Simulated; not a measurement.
PBE-D3(BJ) against B3LYP (VWN5)-D3(BJ) for N(SiH3)3, multiplicity 1. Each level is taken at its own relaxed geometries (where no basis is named, def2-TZVP; DFT functionals carry a dispersion term only where D3 is named).

The structure compared is the lowest at B3LYP (VWN5)-D3(BJ) among those that both levels reach and that pass the checks made (modes over 15 cm⁻¹, clear bonding, no singlet with degenerate open orbitals and, where defined, T1 under 0.022 for singlets or 0.03 for open shells and <S²> within 0.1 of the pure value). Its geometry at B3LYP (VWN5)-D3(BJ):

```xyz
13

N      0.0001     0.0000     0.0000
Si    -0.8513     0.0000     1.5179
H     -2.3019     0.0000     1.2122
H     -0.5212    -1.2003     2.3224
H     -0.5212     1.2003     2.3224
Si    -0.8890     0.0000    -1.4962
H      0.1008     0.0000    -2.5998
H     -1.7504    -1.2006    -1.6122
H     -1.7504     1.2006    -1.6122
Si     1.7403     0.0000    -0.0218
H      2.2010     0.0000     1.3873
H      2.2717    -1.2003    -0.7100
H      2.2717     1.2003    -0.7100
```
Charge 0, spin multiplicity 1.

| quantity | PBE-D3(BJ) | B3LYP (VWN5)-D3(BJ) | PBE-D3(BJ) − B3LYP (VWN5)-D3(BJ) |
|---|---|---|---|
| Cs saddle (mode on H atoms) above the C3h minimum (kcal/mol) | 0.4 | 0.5 | -0.1 |
| mean N–Si bond (Å) | 1.749 | 1.740 | +0.008 |
| mean Si–H bond (Å) | 1.496 | 1.482 | +0.014 |
| highest mode (cm⁻¹) | 2168 | 2234 | -66 |
| harmonic zero-point energy (kcal/mol) | 49.85 | 51.79 | -1.94 |

Energy differences are electronic, without zero-point terms. The ab initio and DFT runs are restricted. Only some starts were tried; other isomers or loose complexes may lie lower. Modes are matched by rank, not by symmetry. 

B3LYP (VWN5)-D3(BJ) is itself an approximate functional, so these are differences between two approximations. Differences are taken before rounding.
Bonds are judged by distance (1.2 times the sum of covalent radii, 1.32 for bridging hydrogen, 1.5 where pieces are held stiffly; atoms across a flat four-ring of two O, N, S or halogen bridges, and doubly bridged s-block atoms, are not joined).
